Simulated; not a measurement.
Calculated with an electronic-structure code (gas phase, PBE0-D4/def2-TZVP geometries, no zero-point term in ΔE). CBS: MP2 limit from def2 TZ/QZ plus the TZ coupled-cluster correction, frozen cores. For Se outer-core shells are correlated without core-valence functions, which leaves a few kJ/mol of doubt a bond. Scalar relativity is left out up to krypton. Each species was taken in one conformer, which may not be the lowest.

Consider the formal exchange of groups at a B–C bond: `C=CB[SeH]` + `C=COCCC` → `CCB[SeH]` + `C=CCOC=C`.

```tsv
species	CCSD(T)/def2-TZVPP energy (Eh)
`C=CB[SeH]`	-2503.97971
`C=COCCC`	-271.28563
`CCB[SeH]`	-2505.20519
`C=CCOC=C`	-270.05126
```

Task: Work out ΔE.

Result: ΔE = (-2505.20519) + (-270.05126) − (-2503.97971) − (-271.28563) = 0.00889 Eh = +23.3 kJ/mol. CCSD(T)/CBS gives +22.8 kJ/mol.

Largest T1 diagnostic among the species: 0.013.

Wall times of runs on species here: PBE0-D4/def2-TZVP vibrational analysis (2 runs), 2 to 2.7 min each. They ran on 2 to 4 threads of Intel Xeon Platinum 8488C or Intel Xeon Platinum 8581C. Shared hosts; development build.
